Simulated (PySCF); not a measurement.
PySCF input (BP86/def2-TZVPD):

```python
from pyscf import gto, scf, dft

mol = gto.M(
    atom='''
    Ga    0.00000000    0.00000000    0.00000000
    F     0.00000000    0.00000000    1.67033866
    F    -0.00000000   -0.00000000   -1.67033866
    ''',
    basis='def2-tzvpd',
    charge=1,
    spin=0,
    verbose=4,
)

mf = dft.RKS(mol, xc='bp86').density_fit(auxbasis='def2-universal-jkfit')
mf.grids.level = 3
mf.conv_tol = 1e-9
mf.max_cycle = 100
mf.max_memory = 1500
mf.kernel()
if not mf.converged:
    mf = mf.newton()
    mf.kernel(mf.make_rdm1())
mf.analyze()
```

End of the output:

```
Extra cycle  E= -2124.60123399221  delta_E= -5.46e-12  |g|= 7.25e-07  |ddm|= 7.36e-07
converged SCF energy = -2124.60123399221
**** SCF Summaries ****
Total Energy =                       -2124.601233992207654
Nuclear Repulsion Energy =             189.609788912878287
One-electron Energy =                -3325.022066578012073
Two-electron Energy =                 1010.811043672926417
Two-electron Coulomb Energy =         1106.793978368374383
DFT Exchange-Correlation Energy =      -95.982934695447994
HOMO-LUMO gap [eV] =                     5.404926169382311
**** MO energy ****
MO #1   energy= -371.436986131444  occ= 2
MO #2   energy= -45.7294068053583  occ= 2
MO #3   energy= -40.573007190765   occ= 2
MO #4   energy= -40.573007190765   occ= 2
MO #5   energy= -40.5671030621889  occ= 2
MO #6   energy= -24.5702357321092  occ= 2
MO #7   energy= -24.5702268002902  occ= 2
MO #8   energy= -5.65173738331011  occ= 2
MO #9   energy= -3.98217907201091  occ= 2
MO #10  energy= -3.98217907201085  occ= 2
MO #11  energy= -3.96924040661493  occ= 2
MO #12  energy= -1.37855317205042  occ= 2
MO #13  energy= -1.35469375042762  occ= 2
MO #14  energy= -1.11655925752636  occ= 2
MO #15  energy= -1.11655922900484  occ= 2
MO #16  energy= -1.11013941413847  occ= 2
MO #17  energy= -1.11013941413845  occ= 2
MO #18  energy= -1.09290133925551  occ= 2
MO #19  energy= -0.735988036853008 occ= 2
MO #20  energy= -0.698860900668127 occ= 2
MO #21  energy= -0.65411771784024  occ= 2
MO #22  energy= -0.654117717840237 occ= 2
MO #23  energy= -0.63547544411763  occ= 2
MO #24  energy= -0.635475444117625 occ= 2
MO #25  energy= -0.436848069333784 occ= 0
MO #26  energy= -0.321653330289019 occ= 0
MO #27  energy= -0.32165333028893  occ= 0
MO #28  energy= -0.148833627677045 occ= 0
MO #29  energy= -0.134045404983528 occ= 0
MO #30  energy= -0.0974123633163118 occ= 0
MO #31  energy= -0.0974123016743957 occ= 0
MO #32  energy= -0.0682431265048104 occ= 0
MO #33  energy= -0.0682431265047794 occ= 0
MO #34  energy= -0.0592828392032992 occ= 0
MO #35  energy= -0.0519126623862583 occ= 0
MO #36  energy= -0.0519126623862087 occ= 0
MO #37  energy= -0.0259032798360226 occ= 0
MO #38  energy= 0.0582197771999558 occ= 0
MO #39  energy= 0.0582198719481581 occ= 0
MO #40  energy= 0.0629635326035017 occ= 0
MO #41  energy= 0.075608950382739  occ= 0
MO #42  energy= 0.0756089503827695 occ= 0
MO #43  energy= 0.0844473332493865 occ= 0
MO #44  energy= 0.0844473332495061 occ= 0
MO #45  energy= 0.10153815322942   occ= 0
MO #46  energy= 0.104676568924148  occ= 0
MO #47  energy= 0.110960276362612  occ= 0
MO #48  energy= 0.110960276362663  occ= 0
MO #49  energy= 0.149323985997346  occ= 0
MO #50  energy= 0.207713951702841  occ= 0
MO #51  energy= 0.207713990261356  occ= 0
MO #52  energy= 0.214951159208563  occ= 0
MO #53  energy= 0.354729162363426  occ= 0
MO #54  energy= 0.358084917193631  occ= 0
MO #55  energy= 0.358084995121423  occ= 0
MO #56  energy= 0.432647132724961  occ= 0
MO #57  energy= 0.432647132725063  occ= 0
MO #58  energy= 0.435127328597314  occ= 0
MO #59  energy= 0.439458148701866  occ= 0
MO #60  energy= 0.439458148702044  occ= 0
MO #61  energy= 0.522415008645663  occ= 0
MO #62  energy= 0.522415008645715  occ= 0
MO #63  energy= 0.594409654836125  occ= 0
MO #64  energy= 0.59440965483618   occ= 0
MO #65  energy= 0.595172715572949  occ= 0
MO #66  energy= 0.595172756133258  occ= 0
MO #67  energy= 0.622469636341361  occ= 0
MO #68  energy= 0.622469636341389  occ= 0
MO #69  energy= 0.657616438738977  occ= 0
MO #70  energy= 0.742812422109493  occ= 0
MO #71  energy= 0.780496538702391  occ= 0
MO #72  energy= 0.780496668390316  occ= 0
MO #73  energy= 0.862594210067744  occ= 0
MO #74  energy= 0.88163654127585   occ= 0
MO #75  energy= 0.908647430107725  occ= 0
MO #76  energy= 0.908647430107768  occ= 0
MO #77  energy= 0.93755828614931   occ= 0
MO #78  energy= 0.937558286149413  occ= 0
MO #79  energy= 0.941432595629463  occ= 0
MO #80  energy= 1.02459786107546   occ= 0
MO #81  energy= 1.33172099179433   occ= 0
MO #82  energy= 1.72423696152101   occ= 0
MO #83  energy= 1.88301994311683   occ= 0
MO #84  energy= 1.88302187704232   occ= 0
MO #85  energy= 1.8831714292029    occ= 0
MO #86  energy= 1.88317253048622   occ= 0
MO #87  energy= 1.94130174280843   occ= 0
MO #88  energy= 1.94130174280845   occ= 0
MO #89  energy= 1.97926150022776   occ= 0
MO #90  energy= 1.97926267734468   occ= 0
MO #91  energy= 2.08467530332586   occ= 0
MO #92  energy= 2.08467530332587   occ= 0
MO #93  energy= 2.21517828436906   occ= 0
MO #94  energy= 2.21517828436908   occ= 0
MO #95  energy= 2.28751920972086   occ= 0
MO #96  energy= 2.64970553876778   occ= 0
MO #97  energy= 2.90943765527185   occ= 0
MO #98  energy= 2.90943765527193   occ= 0
MO #99  energy= 3.04907253917938   occ= 0
MO #100 energy= 3.04907253917944   occ= 0
MO #101 energy= 3.1598525275118    occ= 0
MO #102 energy= 3.15985252751182   occ= 0
MO #103 energy= 3.40308771846779   occ= 0
MO #104 energy= 3.47792689266596   occ= 0
MO #105 energy= 3.85427800234142   occ= 0
MO #106 energy= 3.88343276044976   occ= 0
MO #107 energy= 4.96132659977359   occ= 0
[...]
```

It need not be the lowest isomer of its formula.
